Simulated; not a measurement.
A set of 12 reactions (substitution), with CCSD(T)/CBS values in kJ/mol:

```tsv
reaction	ΔE
`C[Si](Cl)(Cl)c1ccccc1` + `NN` → `NNc1ccccc1` + `C[SiH](Cl)Cl`	40.6
`C[C@@]12CCC[C@@H]1C2` + H–F → `CF` + `C1C[C@@H]2C[C@@H]2C1`	70.3
`C[SiH2][SnH3]` + `CO[SiH](O)F` → `CO[SiH](F)OC` + `[SiH3][SnH3]`	96.7
`CO[SiH](C)F` + `O=CCO` → `COCC=O` + `CO[SiH2]F`	111.5
`FC[SiH3]` + `[AlH2][SH]` → `FC[S][AlH2]` + SiH₄	16.9
`C[O][GeH2][SeH]` + `OBS` → `COBS` + `[OH][GeH2][SeH]`	-3.0
`CCBSC` + `[OH][AlH2]` → `CC[O][AlH2]` + `BSC`	82.6
`ICCI` + HCl → `ClCI` + `CI`	51.9
`C=C([SiH3])C(=O)S` + `O=C[SeH]` → `O=C[Se]C(=O)S` + `C=C[SiH3]`	23.8
`BCC(N)F` + `O[SiH2][AlH2]` → `BCO[SiH2][AlH2]` + `NCF`	79.7
`OC[SiH2][SeH]` + `[NH2][AlH2]` → `OC[NH][AlH2]` + `[SiH3][SeH]`	27.4
`OB/C=N/CS` + `O[SiH3]` → `[SiH3]OCS` + `N=CBO`	31.0
```

Calculated with an electronic-structure code (gas phase, PBE0-D4/def2-TZVP geometries, no zero-point term in ΔE). CBS: MP2 limit from def2 TZ/QZ plus the TZ coupled-cluster correction, frozen cores. This one scheme is used for every species. Functionals use def2-TZVPP. B3LYP here is the variant with VWN-RPA as its local correlation; programs differ in this. def2 core potentials past Kr. For Ge, I, Se, Sn outer-core shells are correlated without core-valence functions, which leaves a few kJ/mol of doubt a bond. Scalar relativity is left out up to krypton. One conformer a species, not always the lowest. Close contacts that the SMILES don't draw, and that count in the energies: Al···F 2.00 Å in `FC[S][AlH2]`.

**Question.** Give the mean, mean absolute and largest difference (level minus CCSD(T)/CBS, kJ/mol) for: PBE-D4, ωB97M-V, B2PLYP, r2SCAN, B3LYP, HF/def2-TZVPP, MP2/def2-TZVPP, SCS-MP2/def2-TZVPP, CCSD/def2-TZVPP, HF/def2-QZVPP, MP2/def2-QZVPP, SCS-MP2/def2-QZVPP, MP2/CBS(def2), CCSD/CBS(def2). (Best estimate.)

**Answer.** The calculation gave: 
| level | mean | mean absolute | largest |
| --- | --- | --- | --- |
| PBE-D4 | -5.0 | 6.3 | -16.5 |
| ωB97M-V | -3.2 | 3.7 | -10.3 |
| B2PLYP | -5.3 | 5.9 | -15.3 |
| r2SCAN | -4.5 | 5.4 | -19.6 |
| B3LYP | -8.9 | 10.5 | -26.6 |
| HF/def2-TZVPP | -9.0 | 13.4 | -32.6 |
| MP2/def2-TZVPP | 2.5 | 3.4 | 7.7 |
| SCS-MP2/def2-TZVPP | -2.2 | 2.7 | -8.1 |
| CCSD/def2-TZVPP | -2.1 | 3.5 | -6.6 |
| HF/def2-QZVPP | -9.3 | 13.5 | -32.7 |
| MP2/def2-QZVPP | 3.5 | 4.3 | 9.6 |
| SCS-MP2/def2-QZVPP | -1.1 | 1.9 | -5.7 |
| MP2/CBS(def2) | 4.4 | 5.2 | 11.1 |
| CCSD/CBS(def2) | -0.2 | 1.5 | 3.9 |

The largest T1 diagnostic in the set is 0.017, for `O=C[Se]C(=O)S` (customary mark 0.02).

CCSD(T)/CBS is a level of theory with its own doubt, and the functionals carry their triple-zeta basis error, so these figures describe this set and don't rank the functionals.

Wall-clock times of runs on species here (2 to 19 atoms): PBE-D4/def2-TZVPP single point (48 runs), 0.2 to 9.5 s each on 2 to 6 threads, plus one NVIDIA H100 GPU for 4 of the runs; wB97M-V/def2-TZVPP single point (48 runs), 0.55 to 25 s each on 2 to 6 threads, plus one NVIDIA H100 GPU for 4 of the runs; PBE0-D4/def2-TZVP relaxation (48 runs), 0.65 s to 2.6 min each on 2 to 6 threads, plus one NVIDIA H100 GPU for 5 of the runs; PBE0-D4/def2-TZVP vibrational analysis (39 runs), 1.2 s to 10 min each on 2 to 4 threads, plus one NVIDIA H100 GPU for one of the runs. They ran on various AMD EPYC, Arm Neoverse and Intel Xeon processors (where recorded). Some hosts and some GPUs were shared, so the times are rough. The program was a development build.
